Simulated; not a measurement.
Results of a calculation; reference values are marked as such.
Th X, 81 electrons, occupied as [Hg] 6p1.

Level of theory: scalar-relativistic Kohn-Sham, LDA (Slater exchange, VWN5 correlation), spin-polarised, spherical densities, finite nucleus; open shells are filled with parallel spins first (spin-orbit coupling, left out, can overturn this in heavy ions); Fermi nuclear charge, rms radius 5.7848 fm (a radial shooting solver on a logarithmic mesh with Libxc functionals).

Energy parts (hartree):
part                       energy
total                 -26401.8685
kinetic                30733.4765
electron-nucleus      -66224.8185
Hartree                 9525.7265
exchange-correlation    -436.2530

Orbitals (lengths in bohr, moments of r in powers of bohr; r(max) is where P^2 peaks):
\begin{tabular}{lrrrr}
orbital & occ. & eigenvalue (hartree) & r(max) & <r> \\ \hline
1s up & 1 & -4040.332 & 0.008461 & 0.01411 \\
1s down & 1 & -4040.330 & 0.008461 & 0.01411 \\
2s up & 1 & -752.7717 & 0.05000 & 0.05927 \\
2s down & 1 & -752.7706 & 0.05000 & 0.05927 \\
2p up & 3 & -631.3866 & 0.04244 & 0.05488 \\
2p down & 3 & -631.3849 & 0.04244 & 0.05488 \\
3s up & 1 & -191.7832 & 0.1413 & 0.1529 \\
3s down & 1 & -191.7818 & 0.1413 & 0.1529 \\
3p up & 3 & -157.8720 & 0.1435 & 0.1566 \\
3p down & 3 & -157.8705 & 0.1435 & 0.1566 \\
3d up & 5 & -127.2880 & 0.1171 & 0.1422 \\
3d down & 5 & -127.2865 & 0.1171 & 0.1422 \\
4s up & 1 & -51.27436 & 0.3151 & 0.3320 \\
4s down & 1 & -51.27224 & 0.3151 & 0.3320 \\
4p up & 3 & -40.17416 & 0.3357 & 0.3566 \\
4p down & 3 & -40.17187 & 0.3357 & 0.3566 \\
4d up & 5 & -28.62271 & 0.3390 & 0.3707 \\
4d down & 5 & -28.62024 & 0.3390 & 0.3706 \\
4f up & 7 & -16.24775 & 0.2957 & 0.3698 \\
4f down & 7 & -16.24521 & 0.2957 & 0.3698 \\
5s up & 1 & -14.46702 & 0.6585 & 0.6952 \\
5s down & 1 & -14.46162 & 0.6585 & 0.6951 \\
5p up & 3 & -11.04984 & 0.7306 & 0.7804 \\
5p down & 3 & -11.04353 & 0.7306 & 0.7800 \\
5d up & 5 & -7.34709 & 0.8296 & 0.9131 \\
5d down & 5 & -7.33665 & 0.8292 & 0.9115 \\
5f up & 0 & -3.93142 & 1.070 & 1.246 \\
5f down & 0 & -3.90574 & 1.064 & 1.239 \\
6s up & 1 & -5.42773 & 1.362 & 1.424 \\
6s down & 1 & -5.38974 & 1.358 & 1.420 \\
6p up & 1 & -4.41488 & 1.556 & 1.624 \\
6p down & 0 & -4.37096 & 1.553 & 1.622 \\
7s up & 0 & -2.82969 & 2.524 & 2.504 \\
7s down & 0 & -2.80466 & 2.533 & 2.520 \\
\end{tabular}

The highest occupied level is 6p up at -120.13 eV. The spin density at the nucleus is -15.81 e/bohr^3 (1s -1.54, 2s 0.42, 3s 0.34, 4s -0.04, 5s -0.62, 6s -14.38). For comparison, the ionisation energy in NIST's Atomic Spectra Database is 133 eV (theoretical). In exact Kohn-Sham theory the highest level is minus the ionisation energy, but local and semilocal functionals leave it too shallow, through self-interaction and a potential that decays too fast; potentials with the right tail come closer. Spin moment in Bohr magnetons: 1.

Time and hardware: the calculation behind this took 0.32 s of wall time on one thread (processor not recorded).
